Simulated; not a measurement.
Reading a saddle point

A first-order saddle point of SiN$_{2}$H$_{8}$Cl$_{2}$, closed shell, PBE0-D4/def2-TZVP, with one imaginary mode of 520i cm⁻¹:

```xyz
13
angstrom
Si -0.2724 1.0387 0.8593
H -0.0255 -0.6082 1.0490
Cl -2.2242 0.4732 0.1358
Cl 0.0042 1.0784 2.9405
H -0.5780 2.4892 0.7040
H 0.1701 -0.8416 -1.5668
N 1.0654 0.9735 -0.2635
H -0.1164 -1.1335 0.1333
N -0.2446 -1.5896 -1.0112
H 1.4151 1.8732 -0.5619
H 1.8364 0.3602 -0.0384
H 0.2110 -2.4779 -1.1816
H -1.2412 -1.6356 -1.1984
```

Computed with an electronic-structure code (basis: def2-TZVPP and def2-QZVPP); correlated methods freeze the cores. Extrapolation: Hartree–Fock as exp(−7.88 √X), correlation as X^−2.97.

(1) Which contacts change along the imaginary mode, and what lies on either side? (A judgement: the text doesn't fix the answer.)

(2) Which side is lower, and how far does the saddle lie above each? (To be estimated.)

No T1 diagnostic of these runs exceeds 0.010.

Results:

(1) Computed: The step is SiH₂Cl₂ ([Cl][SiH2][Cl]) + NH₃ + NH₃ → SiNH₃Cl₂ ([NH2][SiH]([Cl])[Cl]) + NH₃ + H₂, with the molecules in contact on both sides. Shortening one way: Si1–N7, H2–H8, H6–N9; lengthening the same way: Si1–H2, H6–N7, H8–N9.
```csv
pair,one side (Å),saddle (Å),other side (Å)
Si1–N7,1.88,1.75,1.68
H2–H8,3.25,1.06,0.75
H6–N9,1.76,1.02,1.01
Si1–H2,1.47,1.68,3.87
H6–N7,1.06,2.41,3.65
H8–N9,1.01,1.24,3.43
```

(2) The calculation gives: The side with Si1–N7, H2–H8, H6–N9 short is lower by 6.00 kcal/mol; the saddle lies 35.34 kcal/mol above it and 29.34 kcal/mol above the other (CCSD(T) at an estimated basis limit (MP2 extrapolated from triple and quadruple zeta, plus CCSD(T) − MP2 in triple zeta); electronic energies).

Labels in which every atom is bracketed show which atoms are joined, not bond orders.

For scale, one of the runs: CCSD(T)/def2-TZVPP, 300 basis functions, launched by `dft run in.yaml --threads 8 --pin off --events-out ev --progress --plain --max-ram 19148MiB`. The run took 4 min on 8 CPU threads of an Intel Xeon (shared host), with 9.9 GiB of host memory at its peak.
